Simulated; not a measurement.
Q: All-electron calculation, non-relativistic Kohn-Sham, exchange-only LDA, spin-polarised, spherical densities, point nucleus; open shells are filled with parallel spins first (spin-orbit coupling, left out, can overturn this in heavy ions). Program: a radial shooting solver on a logarithmic mesh with Libxc functionals. Response by self-consistent Sternheimer equations with the Hartree and adiabatic exchange-only LDA kernel. For heavy and open-shell atoms this level of theory can miss by tens of per cent. Estimate the static dipole polarisabilities of Se+ ([Ar] 3d10 4s2 4p3) and Mo ([Kr] 4d5 5s1) and the C6 coefficients of the three pairs.

A: alpha = 15.00 and 82.06 bohr^3; C6 = 94.20 (Se+-Se+), 259.5 (Se+-Mo), 876.1 (Mo-Mo) hartree bohr^6.

Timing: of two timed runs behind this, the shorter took 1.2 s of wall time and the longer 1.9 s, on one thread (processor not recorded).
